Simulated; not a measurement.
Consider the formal exchange of groups at the Si–S bond: `S[SiH]1CN1` + `BNC` → `BN[SiH]1CN1` + CH₃SH.

Computed with an electronic-structure code on PBE0-D4/def2-TZVP structures; ΔE is electronic, products minus reactants. CCSD(T)/CBS adds triple-zeta CCSD(T) − MP2 to the extrapolated MP2 energy (def2 sets, frozen cores). This one scheme is used for every species. DFT in def2-TZVPP. B3LYP here is the variant with VWN-RPA as its local correlation; programs differ in this. One conformer a species, not always the lowest.

```tsv
level	ΔE (kcal/mol)	difference from CCSD(T)/CBS
r2SCAN-D4	-0.4	1.3
r2SCAN	-0.4	1.3
PBE0	0.3	2.0
B3LYP	-1.1	0.6
SCS-MP2/def2-TZVPP	-2.1	-0.4
CCSD(T)/def2-TZVPP	-1.5	0.2
HF/def2-QZVPP	-4.2	-2.5
HF/CBS(def2)	-4.2	-2.5
MP2/CBS(def2)	-1.9	-0.2
CCSD/CBS(def2)	-2.2	-0.5
CCSD(T)/CBS	-1.7	0
```

Largest T1 diagnostic among the species: 0.013.

In def2-TZVPP, CCSD(T) changes the Hartree–Fock value by +2.5 kcal/mol (the triples alone add +0.5 kcal/mol) and MP2 changes it by +2.3 kcal/mol. From PBE to PBE0 (25 % exact exchange), in def2-TZVPP and without D4, ΔE moves by −1.0 kcal/mol.

CCSD(T)/CBS has its own doubt, a few kJ/mol and more with outer-core shells, so smaller differences from it don't rank the levels.

Wall-clock times of runs on species here (6 to 12 atoms): PBE0-D4/def2-TZVPP single point (4 runs), 0.35 to 3.9 s each; CCSD(T)/def2-TZVPP single point (4 runs), 1.4 s to 2.8 min each. They ran on 2 to 4 threads of various Arm Neoverse and Intel Xeon processors. The hosts were shared, and the program was a development build.
